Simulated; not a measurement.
Reactions of `[BH2][GaH][F]`.

Isolated molecules relaxed with PBE0-D4/def2-TZVP; ΔE leaves out vibrations. CCSD(T)/CBS is the MP2 limit (def2-TZVPP, def2-QZVPP) plus CCSD(T) − MP2 in def2-TZVPP, frozen cores. This one scheme is used for every species. Functionals use def2-TZVPP. B3LYP here is the variant with VWN-RPA as its local correlation; programs differ in this. For Br, Ga, Ge, Se outer-core shells are correlated without core-valence functions, which leaves a few kJ/mol of doubt a bond. Scalar relativity is left out up to krypton. One conformer a species, not always the lowest.

```tsv
reaction	B3LYP-D4 (kJ/mol)	CCSD(T)/CBS(def2) (kJ/mol)
`[BH2][GaH][F]` + `O=C(O)[SeH]` → `[F][GaH][SeH]` + `BC(=O)O`	-148	-150
`[BH2][GaH][F]` + `C[SiH2][Al]([F])[SiH3]` → `[BH2][GaH][SiH3]` + `C[SiH2][Al]([F])[F]`	-109	-114
`[BH2][GaH][F]` + `C[Se][GaH2]` → `[F][GaH][GaH2]` + `B[Se]C`	-43	-39
`[BH2][GaH][F]` + `C[B-]1(O)OC(C(F)(F)F)=CC(C(F)(F)F)=[O+]1` → `[BH2][GaH][CH3]` + `O[B-]1(F)OC(C(F)(F)F)=CC(C(F)(F)F)=[O+]1`	-35	-36
`[BH2][GaH][F]` + `BC[SiH2]F` → `[BH2][GaH][CH2][SiH2]F` + `BF`	-32	-36
`[BH2][GaH][F]` + `O[SiH2]CBr` → `B[SiH2]CBr` + `[OH][GaH][F]`	45	44
`[BH2][GaH][F]` + `CC(C)[O][GeH2][F]` → `CC(C)[O][GaH][F]` + `[BH2][GeH2][F]`	-23	-23
`[BH2][GaH][F]` + `COCCCF` → `[BH2][GaH][CH2]CF` + `COCF`	120	121
`[BH2][GaH][F]` + CH₃OH → `BOC` + `[F][GaH2]`	-169	-161
`[BH2][GaH][F]` + `FC(F)C1(F)OC1(F)F` → `F[BH][GaH][F]` + `FC(F)C1OC1(F)F`	-213	-214
```

Largest T1 diagnostic: 0.019, for `BC(=O)O`.

Wall times of runs on species here (4 to 21 atoms): PBE0-D4/def2-TZVPP single point (31 runs), 0.3 to 14 s each on 2 to 11 threads, plus one NVIDIA H100 GPU for 4 of the runs; PBE0-D4/def2-TZVP vibrational analysis (23 runs), 2.1 s to 3.3 min each on 2 to 8 threads, plus one NVIDIA H100 GPU for 2 of the runs. They ran on various AMD EPYC, Arm Neoverse and Intel Xeon processors (where recorded). Some hosts and some GPUs were shared with other jobs. The program was a development build.
